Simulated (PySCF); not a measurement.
## Si2GeH8NO2F

Si2GeH8NO2F is a molecule drawn to mimic a surface site (built as: Ge site whose three back bonds go to OSiH3, NHSiH3, OH; end group F), neutral, singlet. The structure, one conformer, was relaxed in the gas phase by PBE0-D3(BJ)/def2-SVP. No frequency run checks that it is a minimum.

SMILES: [OH][Ge]([F])([NH][SiH3])[O][SiH3]

```xyz
15

Ge   -0.280   -1.111    0.206
O     0.991    0.048    0.513
Si    2.506    0.316   -0.138
N    -1.779   -0.184   -0.061
Si   -1.864    1.553   -0.277
O    -0.516   -2.304    1.463
F     0.285   -1.995   -1.180
H     3.118    1.437    0.628
H     3.357   -0.904   -0.001
H     2.405    0.684   -1.580
H    -2.644   -0.695    0.085
H    -0.825    1.984   -1.256
H    -1.669    2.318    0.991
H    -3.227    1.853   -0.809
H     0.129   -3.020    1.428
```
(Å; atoms numbered from 1)

Shieldings: GIAO PBE0/pcSseg-1. Shifts are against computed references at the same level: H TMS (σ 31.27 ppm), Si TMS (σ 352.0 ppm). Core levels by delta-SCF with SCAN, pcX-2 on the ionised atom and pcseg-1 elsewhere, spin-free X2C (2p3/2 is the spin-free 2p value less a third of a first-order spin-orbit splitting); from the vacuum level, for chosen atoms.

Give the NMR and core-level values of the distinct atoms.


```tsv
atoms	bonded to	σ (ppm)	δ (ppm)	core level (eV)
Ge1	1 F + 1 N + 2 O	1354.5	-	-
O2	1 Ge + 1 Si	294.0	-	1s 537.92
Si3	1 O + 3 H	382.8	-30.9	2p3/2 107.58
N4	1 Ge + 1 Si + 1 H	253.4	-	1s 404.82
Si5	1 N + 3 H	400.9	-49.0	-
O6	1 Ge + 1 H	283.7	-	1s 538.80
F7	1 Ge	323.5	-	1s 691.45
H8 H9 H10	1 Si	26.18	5.09	-
H11	1 N	30.79	0.47	-
H12 H13 H14	1 Si	26.51	4.75	-
H15	1 O	29.61	1.66	-
```

Values are those of this one static structure, with the three H of a rotating XH3 group averaged; atoms that internal rotation interchanges would show their mean in an NMR spectrum.

Which of O2, O6 holds its core electrons tightest, and by how much against the loosest?

O6 (bonded to 1 Ge + 1 H), by 0.88 eV over O2 (bonded to 1 Ge + 1 Si).

By CAM-B3LYP/def2-SVPD (TDDFT singlets, Tamm-Dancoff triplets, ionisation by delta-SCF), where does absorption start, and what does vertical ionisation take?

The lowest singlet lies at 6.49 eV (f 0.011), the strongest of the first 6 at 7.90 eV (f 0.044), the lowest triplet at 6.08 eV; vertical ionisation takes 10.30 eV.

Shieldings and excitations lack spin-orbit coupling, which matters at and next to atoms heavier than Zn.

The 3 runs behind this took 9.4 min in all, one thread each of Arm Neoverse V1 on a shared host, launched as `OMP_NUM_THREADS=1 python cluster_run.py task.json out`.
